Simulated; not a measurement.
Relaxed structures of C₂H₅BO, singlet (PBE0-D4/def2-TZVP; forces vanish, vibrations not checked; lower isomers may exist, and structures with a doubtful reference or unclear bonds are left out; Å). Basis: def2-TZVPP; cores frozen in the correlated methods.

(1) Rank them by CCSD(T) energy, lowest first, and give each one's height above the lowest. Links in brackets join atoms within 1.22 times the sum of their covalent radii (1.1 for two metals). (An estimate is asked for; the value comes from the calculation.)
A.
a complex of C₂H₃B ([BH2]1[C][CH]1) + H₂O
```
9
angstrom
B -0.2699 0.9844 -0.7475
C 1.3120 0.9366 -0.6582
C 0.8889 -0.0337 0.0432
O -1.1062 -1.8744 1.3291
H -1.2376 0.4182 -0.3620
H -0.4471 1.9330 -1.4536
H 1.9779 1.6236 -1.1425
H -0.7373 -2.5583 1.8906
H -0.3402 -1.3820 0.9920
```
B.
C₂H₅BO ([BH2][CH2][CH][O])
```
9
angstrom
B -0.6134 1.2510 -0.7715
C 0.4805 0.4615 0.0035
C 0.1819 -0.9911 0.1772
O 0.8831 -1.8808 -0.2176
H -1.7497 0.8756 -0.7583
H -0.3379 2.2697 -1.3306
H 1.5059 0.6260 -0.3305
H -0.7822 -1.2097 0.6876
H 0.3695 0.9405 0.9978
```
C.
C₂H₅BO ([BH2][CH]1[CH2][O]1)
```
9
angstrom
B -0.6372 1.0076 -0.6910
C 0.5549 0.1806 -0.2058
C 0.1730 -0.9343 0.7136
O 0.6401 -1.2094 -0.5650
H -1.5603 0.4552 -1.2109
H -0.6702 2.1850 -0.4834
H 1.5265 0.6201 0.0111
H -0.8768 -1.1569 0.8937
H 0.8501 -1.1479 1.5377
```
D.
C₂H₅BO ([CH2][CH][B][OH2])
```
9
angstrom
B -0.9868 -0.1264 -0.3933
C 0.3898 -0.2480 0.3237
C 0.6623 -1.3122 1.0815
O -0.8561 1.2247 -1.1495
H -1.6254 1.4911 -1.6598
H -0.1036 1.8686 -1.1767
H 1.1720 0.5230 0.2325
H -0.0798 -2.0960 1.1998
H 1.6076 -1.4434 1.6006
```

T1 diagnostic: at most 0.016. The restricted Hartree–Fock reference is unstable towards an unrestricted one at one or more of these structures.

## Answers

(1) The calculation gives: B (0.000 eV), C (1.074 eV), A (2.546 eV), D (2.782 eV). Heights count from the lowest.

For scale, one of the runs: CCSD(T)/def2-TZVPP, 194 basis functions, launched by `dft run in.yaml --threads 2 --pin off --events-out ev --progress --plain --max-ram 4352MiB`. The run took 68 s on 2 CPU threads of an Arm Neoverse V1 (shared host), with 2.4 GiB of host memory at its peak.
